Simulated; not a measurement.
F2Ge2H4 (`[F][GeH]([F])[GeH3]`). The species carries charge 0 and has multiplicity 1.

```xyz
8

F    -2.1100    0.0583   -1.0199
Ge   -0.3848    0.2313   -1.0667
F    -0.1412    1.9292   -1.3237
Ge    0.5031   -0.3482    1.1140
H     0.0827   -0.4696   -2.3522
H     0.2077   -1.8285    1.3832
H     2.0177   -0.1095    1.1028
H    -0.1752    0.5371    2.1626
```

Question: What are the harmonic wavenumbers in cm⁻¹ at PBE0-D4/def2-TZVP (finite differences of forces, unscaled)? (An estimate is asked.)

Answer: Computed: 64, 110, 146, 231, 275, 467, 468, 681, 703, 726, 729, 793, 875, 877, 2155, 2168, 2178, 2189.

Question: Is this a minimum?

Answer: Yes, all 18 modes are real.

Question: Give the ideal-gas thermochemistry at 298.15 K and 1 bar (rigid rotor, harmonic oscillator; point group Cs, symmetry number 1).

Answer: Zero-point energy 94.7 kJ/mol; H(298) − E = 115.8 kJ/mol; entropy 361.9 J/(mol·K), of which translation 174.1, rotation 116.9, vibration 70.9; G(298) − E = 7.9 kJ/mol. Modes under 100 cm⁻¹ are hindered rotations or soft bends, so the harmonic entropy is rough.

Question: Rotational constants (cm⁻¹)?

Answer: 0.1729, 0.04773, 0.04173.

Wall-clock times of runs on this molecule (8 atoms): PBE0-D4/def2-TZVP relaxation, 20 s; PBE0-D4/def2-TZVP vibrational analysis, 2.4 min. They ran on one NVIDIA H100 GPU, with 2 threads of AMD EPYC 7R13. The hosts and some GPUs were shared with other jobs. The program was a development build.
